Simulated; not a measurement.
A nudged elastic band was laid between two geometries of FGeH₄NOSi (9 atoms, charge 0, multiplicity 1).

All numbers below come from RKS PBE-D4/def2-SVP.

```yaml
movable_images: 5
climbing_image: yes
spring: 5.0 eV/Å²
optimiser: quadratic models (default)
start_path: IDPP
force_threshold: 0.05 eV/Å
iteration_limit: 60
end_points: relaxed
```

Image 0:

```xyz
9
Properties=species:S:1:pos:R:3
N 0.925 1.415 -1.114
Ge 0.163 -0.168 -0.587
F 0.864 -1.320 -1.720
O 0.744 -0.535 1.179
Si -0.917 -0.900 1.299
H 0.544 2.230 -0.619
H 0.836 1.572 -2.125
H -1.760 -0.005 2.167
H -1.311 -2.336 1.503
```

Image 6:

```xyz
9
Properties=species:S:1:pos:R:3
N 0.407 1.453 -1.382
Ge 0.005 -0.174 -0.651
F 0.753 -1.289 -1.786
O 0.826 -0.515 1.067
Si -0.794 -0.894 1.365
H 0.287 2.236 -0.730
H 1.360 1.474 -1.768
H -1.578 -0.006 2.291
H -1.177 -2.331 1.577
```

**Question.** Which bonds break or form, and what moves?

**Answer.** No bond is made or broken. The height of N1 over the plane of its neighbours goes from -0.36 to 0.36 Å.

**Question.** What energy profile does the band end with?

**Answer.** The forces met the threshold. The highest image is number 3 of 0 to 6, 4.0 kJ/mol above the first end and 4.4 kJ/mol above the last; the last end lies 0.4 kJ/mol below the first. A vibrational analysis at the climbing image gives one clearly imaginary mode, 370i cm⁻¹: a first-order saddle point.

```tsv
image	path coordinate (Å)	energy (kJ/mol)	height of N1 over the plane of its neighbours (Å)
0	0.00	0.0	-0.36
1	0.35	0.0	-0.36
2	0.71	0.0	-0.36
3	1.06	4.0	-0.01
4	1.23	2.5	0.16
5	1.39	0.3	0.29
6	1.55	-0.4	0.36
```

**Question.** What is the geometry of the highest image?

**Answer.** 
```xyz
9
Properties=species:S:1:pos:R:3
N 0.584 1.453 -1.204
Ge 0.068 -0.159 -0.588
F 0.798 -1.251 -1.759
O 0.832 -0.653 1.108
Si -0.819 -0.922 1.373
H 0.169 2.331 -0.899
H 1.305 1.523 -1.922
H -1.541 -0.032 2.349
H -1.309 -2.336 1.525
```

**Question.** What are the harmonic wavenumbers there?

**Answer.** 370i, 111, 134, 165, 203, 275, 377, 396, 404, 621, 680, 727, 745, 771, 842, 956, 1435, 2144, 2164, 3522, 3657 cm⁻¹.

Run time: 100 s on 2 threads of Arm Neoverse V1, with other jobs on the host, peak memory 0.16 GiB.
